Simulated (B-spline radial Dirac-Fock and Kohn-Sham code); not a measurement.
Auger decay of the L3 hole in Ac⁺

System: Ac⁺ in the configuration [Rn] 5f1 7s1 (not the ground configuration).

Model: independent-particle rates on relativistic LDA orbitals of the hole state (multipoles up to L = 3, Coulomb Auger matrix elements, transition energies from Dirac-Fock). Program: a radial B-spline solver. Kinetic energies are configuration averages from the vacuum level; the two-hole energies are estimated from single-hole states.

| transition | kinetic energy (eV) | width (meV) | share (%) |
| --- | --- | --- | --- |
| L3-M1M3 | 6860.7 | 133 | 3.0 |
| L3-M2M3 | 7195.0 | 230 | 5.2 |
| L3-M2M5 | 7887.3 | 94.0 | 2.1 |
| L3-M3M3 | 7938.3 | 263 | 6.0 |
| L3-M3M4 | 8482.9 | 298 | 6.7 |
| L3-M3M5 | 8639.8 | 387 | 8.8 |
| L3-M4M5 | 9174.0 | 819 | 18.5 |
| L3-M5M5 | 9328.0 | 515 | 11.7 |
| L3-M3N2 | 10772.5 | 54.3 | 1.2 |
| L3-M3N3 | 10968.9 | 108 | 2.4 |
| L3-M3N4 | 11216.1 | 65.7 | 1.5 |
| L3-M3N5 | 11252.9 | 83.7 | 1.9 |
| L3-M5N3 | 11668.8 | 67.9 | 1.5 |
| L3-M4N5 | 11802.4 | 127 | 2.9 |
| L3-M5N4 | 11916.5 | 156 | 3.5 |
| L3-M5N5 | 11954.2 | 185 | 4.2 |

The listed channels hold 81 % of the non-radiative rate. Summed by principal shells, of 4.42 eV in all: LMM 64.4 %, LMN 26.9 %, LMO 4.6 %, LNN 2.6 %, LNO 0.9 %, LMP 0.3 %.

Values without a named source are computed, but for edge energies of neutral atoms, which are taken from tables.
